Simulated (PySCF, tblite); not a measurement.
Isomers of C4H10NOP, one GFN2-xTB conformer each. Single-point energies are computed at PBE0/pcSseg-1 (PySCF, gas phase, no added dispersion term), electronic only.

```csv
SMILES,GFN2-xTB relative energy (kJ/mol)
NP1CCOCC1,0.0
CNP(C)C(C)=O,41.4
```

Conformers: `[NH2:1][P:2]1[CH2:3][CH2:4][O:5][CH2:6][CH2:7]1` with H–N1–P2–C3 -26° and 103°, N1–P2–C3–C4 154°, P2–C3–C4–O5 -65°, C3–C4–O5–C6 66°, C4–O5–C6–C7 -65°; `[CH3:1][NH:2][P:3]([CH3:4])[C:5]([CH3:6])=[O:7]` with C1–N2–P3–C4 -153°, N2–P3–C5–C6 179°.

What does PBE0/pcSseg-1 give for the same structures?

```tsv
SMILES	PBE0/pcSseg-1 E (Eh)	PBE0/pcSseg-1 (kJ/mol)	GFN2-xTB (kJ/mol)	point group
NP1CCOCC1	-629.25988	0.0	0.0	–
CNP(C)C(C)=O	-629.25698	7.6	41.4	C1
```

Both levels put the same isomer lowest. As drawn, the higher has a C=O bond, which the lower lacks. Neighbours about 10 kJ/mol apart or less (NP1CCOCC1 and CNP(C)C(C)=O) can change places with a better method, another conformer or zero-point energy.

Which frontier levels, dipoles and rotational constants go with these structures?

```tsv
SMILES	HOMO (eV, PBE0/pcSseg-1)	LUMO (eV)	dipole (D)	A, B, C (MHz)
NP1CCOCC1	-6.75	0.73	1.61	3929, 1785, 1403
CNP(C)C(C)=O	-6.62	-0.81	1.42	3104, 1612, 1277
```

What happens when harmonic zero-point energies from GFN2-xTB frequencies are added?

```tsv
SMILES	ZPE (kJ/mol)	electronic (kJ/mol)	with ZPE (kJ/mol)
NP1CCOCC1	367.8	0.0	3.2
CNP(C)C(C)=O	357.0	7.6	0.0
```

The zero-point energies span 10.8 kJ/mol. CNP(C)C(C)=O becomes the lowest.

Wall time of the runs with 17 atoms in the input, where recorded: PBE0/pcSseg-1 NMR shielding in PySCF (2 runs), 30 to 68 s each. They ran on one thread of Arm Neoverse V2 (where recorded). The times give a sense of scale. Some hosts were shared, so the times are rough.
